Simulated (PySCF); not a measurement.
## Correlation energy of Co²⁺ (cobalt, charge +2)

[Ar] 3d6 4s1, high-spin 6D determinant (an excited configuration). Calculation: PySCF 2.14, in def2-TZVPPD (6s6p4d2f1g, 67 functions); no relativity, point nucleus. Frozen: [Ar]; 7 electrons correlated.

```
  level  correlation energy (mhartree)
   CCSD                        -135.43
    (T)                          -1.76
CCSD(T)                        -137.19
```

Diagnostics: T1 = 0.0054, D1 = 0.0127, largest double amplitude 0.016.

Cost of the coupled-cluster step: about 5 core-seconds, for 7 correlated electrons.

Iterations:

```
CC2 = 0
CCSD nocc = (np.int64(6), np.int64(1)), nmo = (58, 58)
frozen orbitals [[0, 1, 2, 3, 4, 5, 6, 7, 8], [0, 1, 2, 3, 4, 5, 6, 7, 8]]
max_cycle = 100
direct = 0
conv_tol = 1e-08
conv_tol_normt = 1e-06
diis_space = 8
diis_start_cycle = 0
Init t2, MP2 energy = -0.131051674164957
Init E_corr(UCCSD) = -0.131051674171515
cycle = 1  E_corr(UCCSD) = -0.134270880524588  dE = -0.00321920635  norm(t1,t2) = 0.0193706
cycle = 2  E_corr(UCCSD) = -0.135079725360803  dE = -0.000808844836  norm(t1,t2) = 0.00616043
cycle = 3  E_corr(UCCSD) = -0.135399430610087  dE = -0.000319705249  norm(t1,t2) = 0.00295231
cycle = 4  E_corr(UCCSD) = -0.135432833288629  dE = -3.34026785e-05  norm(t1,t2) = 0.00084179
cycle = 5  E_corr(UCCSD) = -0.135431343277123  dE = 1.49001151e-06  norm(t1,t2) = 0.000370142
cycle = 6  E_corr(UCCSD) = -0.135434094591098  dE = -2.75131398e-06  norm(t1,t2) = 8.68848e-05
cycle = 7  E_corr(UCCSD) = -0.135433445532192  dE = 6.49058907e-07  norm(t1,t2) = 2.08097e-05
cycle = 8  E_corr(UCCSD) = -0.135433111621174  dE = 3.33911018e-07  norm(t1,t2) = 7.23343e-06
cycle = 9  E_corr(UCCSD) = -0.135433162329559  dE = -5.07083853e-08  norm(t1,t2) = 2.52895e-06
cycle = 10  E_corr(UCCSD) = -0.13543316400065  dE = -1.67109079e-09  norm(t1,t2) = 4.45417e-07
UCCSD converged
E(UCCSD) = -1380.532198664923  E_corr = -0.13543316400065
UCCSD(T) correction = -0.00175641836565497
```
